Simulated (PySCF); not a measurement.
This PySCF input asks for the NMR shieldings of `C#CC[C@@H](C)[O][AlH2]`, C$_{5}$H$_{9}$AlO; the geometry comes from GFN2-xTB.

```python
import basis_set_exchange as bse
import numpy as np
from pyscf import gto, dft
from pyscf.prop import nmr

atoms = """
C    -2.032078   -1.498312   -1.914913
C    -1.654039   -0.861905   -0.974772
C    -1.182927   -0.101141    0.162093
C     0.313332   -0.337459    0.432177
C     1.166201    0.161790   -0.729501
O     0.675603    0.319973    1.613984
Al    1.069282    1.189619    2.946913
H    -2.375164   -2.052248   -2.736782
H    -1.748064   -0.390266    1.053183
H    -1.344916    0.966741   -0.015042
H     0.482309   -1.415289    0.570929
H     1.032996    1.235710   -0.845571
H     2.216128   -0.037409   -0.529077
H     0.870882   -0.339088   -1.647841
H     2.346457    2.037212    2.960020
H     0.156400    1.131013    4.177757
"""
names = dict.fromkeys(["C", "O", "Al", "H"], "pcSseg-1")
basis = {el: gto.basis.parse(bse.get_basis(n, elements=[el], fmt="nwchem")) for el, n in names.items()}
mol = gto.M(atom=atoms, basis=basis, charge=0, verbose=0)
mf = dft.RKS(mol, xc="PBE0")
mf.grids.level = 2
mf.grids.alignment = dft.numint.BLKSIZE   # the property module wants whole blocks of grid points
mf.conv_tol = 1e-9
mf.kernel()

calc = nmr.RKS(mf)   # GIAO
C = mf.mo_coeff
Co = C[:, mf.mo_occ > 0]
resp = mf.gen_response(singlet=True, hermi=2)
def vind(x):   # induced exchange potential for any number of trial vectors
    d = np.einsum("pi,xij,qj->xpq", C, 2 * x.reshape(-1, C.shape[1], Co.shape[1]), Co, optimize=True)
    return np.einsum("xpq,pi,qj->xij", resp(d - d.transpose(0, 2, 1)), C, Co, optimize=True).ravel()
mo1, _ = nmr.rhf.solve_mo1(calc, with_cphf=vind)
sigma = calc.kernel(mo1)
for i, s in enumerate(sigma):   # ppm
    w = np.linalg.eigvalsh((s + s.T) / 2)
    print("%2d %-2s iso %8.1f  s11 %8.1f  s22 %8.1f  s33 %8.1f" % (i, mol.atom_pure_symbol(i), w.mean(), *w))
```

**Question.** What does it print?

**Answer.** 
```
 0 C  iso    109.7  s11     37.1  s22     39.6  s33    252.3
 1 C  iso    100.2  s11      0.4  s22      5.4  s33    295.0
 2 C  iso    153.3  s11    131.9  s22    151.7  s33    176.4
 3 C  iso    111.0  s11     85.7  s22     96.1  s33    151.2
 4 C  iso    160.3  s11    145.7  s22    150.6  s33    184.5
 5 O  iso    214.5  s11    158.5  s22    189.9  s33    295.2
 6 Al iso    398.8  s11    327.8  s22    390.0  s33    478.5
 7 H  iso     30.2  s11     25.0  s22     25.1  s33     40.6
 8 H  iso     28.8  s11     23.7  s22     29.0  s33     33.6
 9 H  iso     29.6  s11     26.0  s22     29.4  s33     33.2
10 H  iso     27.1  s11     23.6  s22     27.4  s33     30.3
11 H  iso     30.8  s11     28.3  s22     28.8  s33     35.2
12 H  iso     30.1  s11     26.5  s22     27.7  s33     36.0
13 H  iso     29.7  s11     24.4  s22     29.8  s33     34.9
14 H  iso     27.4  s11     23.6  s22     25.4  s33     33.1
15 H  iso     27.4  s11     23.6  s22     25.4  s33     33.1
```

These numbers come from an equivalent density-fitted implementation of the same equations, which agrees with the script to about 0.01 ppm for H and up to a few tenths of a ppm for heavy atoms, so last digits may differ.

Size and cost of the density-fitted run: 171 basis functions, 44 s wall time on 1 thread of an Arm Neoverse N1, shared host; peak memory 0.86 GiB.
